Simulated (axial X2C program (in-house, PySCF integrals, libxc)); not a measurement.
# Spin–orbit effects down a group: molecules with Na, HF

All values come from calculations with an in-house relativistic program for diatomic molecules, spin-free (one-electron X2C) or two-component (2c: spin–orbit coupling with atomic mean-field Coulomb and Gaunt terms, which also bring small scalar terms), in Dyall basis sets with cores contracted in-house; open shells are unrestricted.

Basis sets: Cs dyall-cv3z, Fr dyall-cv3z, K dyall-cv3z, Li dyall-cv3z, Na dyall-cv3z, Rb dyall-cv3z.

| molecule | spin-free state | Re (Å) | ωe (cm⁻¹) | De (eV) | 2c state | Re 2c (Å) | ωe 2c (cm⁻¹) | De 2c (eV) |
| --- | --- | --- | --- | --- | --- | --- | --- | --- |
| LiNa | M_S = 0, Λ = 0 | 2.999 | 248.7 | 0.06 | Ω = 0 | 2.999 | 248.6 | 0.06 |
| NaK | M_S = 0, Λ = 0 | 3.685 | 118.2 | -0.06 | Ω = 0 | 3.685 | 118.2 | -0.06 |
| NaRb | M_S = 0, Λ = 0 | 3.856 | 101.0 | -0.07 | Ω = 0 | 3.855 | 101.0 | -0.07 |
| NaCs | M_S = 0, Λ = 0 | 4.108 | 91.4 | -0.06 | Ω = 0 | 4.107 | 91.5 | -0.06 |
| NaFr | M_S = 0, Λ = 0 | 4.102 | 89.3 | -0.10 | Ω = 0 | 4.089 | 89.9 | -0.10 |

Q: Work out the shifts from the spin-free to the two-component result.

A: 

```csv
molecule,2c state,ΔRe (Å),Δωe (cm⁻¹),ΔDe (eV)
LiNa,Ω = 0,0.000,-0.1,0.00
NaK,Ω = 0,0.000,0.0,0.00
NaRb,Ω = 0,-0.001,0.0,0.00
NaCs,Ω = 0,-0.001,0.1,0.00
NaFr,Ω = 0,-0.013,0.6,0.00
```

Shifts of one unit in the last digit are rounding.

Each entry is the lowest single determinant of a limited PBE0 search at one distance. De goes to single-determinant-based atoms at the same level (for ions the charge split of lowest energy) and is withheld (n/a) where an atom does not fit its ground term or J level. Main or longest-lived isotopes.

Time and hardware: 10 timed runs behind this (inputs of 2 atoms) needed 0.3 to 4.9 s of wall time each (median 1.3 s), on 1 to 2 threads of various AMD EPYC, Arm Neoverse and Intel Xeon processors. The hosts were shared, so the times are rough.
